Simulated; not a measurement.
Consider the formal exchange of groups at a B–O bond: `OB(O)S` + `BNC` → `CNBB(O)S` + H₂O.

Isolated molecules relaxed with PBE0-D4/def2-TZVP; ΔE leaves out vibrations. CCSD(T)/CBS adds triple-zeta CCSD(T) − MP2 to the extrapolated MP2 energy (def2 sets, frozen cores). This one scheme is used for every species. DFT in def2-TZVPP. Each species was taken in one conformer, which may not be the lowest.

`OB(O)S`:

Cartesian coordinates in Å:
```
O -1.006 0.616 0.238
B 0.113 -0.164 0.220
O 0.463 -0.844 1.340
S 1.225 -0.393 -1.214
H -1.201 1.070 -0.582
H -0.152 -0.689 2.062
H 0.559 0.404 -2.063
```

`BNC`:

Cartesian coordinates in Å:
```
B 0.005 -1.233 -0.681
N -0.435 0.020 -0.293
C 0.202 0.911 0.647
H 1.021 -1.661 -0.210
H -0.641 -1.851 -1.476
H -1.289 0.384 -0.687
H 1.112 0.441 1.020
H 0.473 1.862 0.179
H -0.448 1.127 1.501
```

`CNBB(O)S`:

Z-matrix (Å, degrees):
```
C
N 1 1.444
H 1 1.090 2 109.0
H 1 1.094 2 111.4 3 -119.7
H 1 1.094 2 111.3 3 119.6
B 2 1.385 1 127.5 3 0.5
H 2 1.010 1 113.6 3 -179.7
B 6 1.705 2 120.6 1 179.2
H 6 1.207 2 116.7 1 0.6
O 8 1.363 6 124.2 2 -150.5
S 8 1.817 6 118.5 2 29.1
H 10 0.961 8 112.0 6 -1.5
H 11 1.345 8 97.8 6 -176.3
```

H₂O:

```xyz
3

O    -0.052    0.384    0.041
H    -0.408   -0.182   -0.647
H     0.459   -0.201    0.605
```

| level | ΔE (eV) |
| --- | --- |
| LDA (SPW92) | 1.33 |
| PBE-D4 | 1.26 |
| PBE-QIDH | 1.41 |
| CAM-B3LYP | 1.51 |
| RPA@PBE/def2-TZVPP | 1.35 |
| MP2/def2-TZVPP | 1.40 |
| MP2/def2-QZVPP | 1.38 |
| HF/CBS(def2) | 1.69 |

(1) What does CCSD(T)/CBS give? (Best estimate.)

Largest T1 diagnostic among the species: 0.014.

## Answers

(1) The program gave: +1.34 eV. The listed levels differ from it by -0.01, -0.08, 0.07, 0.17, 0.01, 0.06, 0.04, 0.35 eV.

At CCSD(T), def2-SVP lies +0.22 eV from the extrapolated value and def2-TZVPP +0.04 eV. From r2SCAN to r2SCAN0 (25 % exact exchange), in def2-TZVPP and without D4, ΔE moves by +0.04 eV. The D4 term adds −0.07 eV with B3LYP and −0.04 eV with PBE0; it sums over pairs of atoms, weighted by their polarisabilities, and B3LYP, whose exchange is more repulsive, gets the larger term.

B3LYP here is the variant with VWN-RPA as its local correlation; programs differ in this.

CCSD(T)/CBS has its own doubt, a few kJ/mol and more with outer-core shells, so smaller differences from it don't rank the levels.

Wall times of runs on species here (3 to 13 atoms): CCSD(T)/def2-SVP single point (4 runs), 0.15 to 10 s each on 2 to 4 threads; CCSD(T)/def2-QZVPP single point, 1.4 s on 2 threads; PBE0-D4/def2-TZVPP single point (4 runs), 0.2 to 4 s each on 2 to 4 threads; PBE0-D4/def2-TZVP relaxation (4 runs), 0.8 s to 2.7 min each on 2 to 4 threads; MP2/def2-QZVPP single point (3 runs), 4.6 to 47 s each on 2 to 4 threads; PBE0-D4/def2-TZVP vibrational analysis (4 runs), 0.8 s to 4.1 min each on 2 to 4 threads. The processor was Arm Neoverse V2 (where recorded). Some hosts were shared, and the program was a development build.
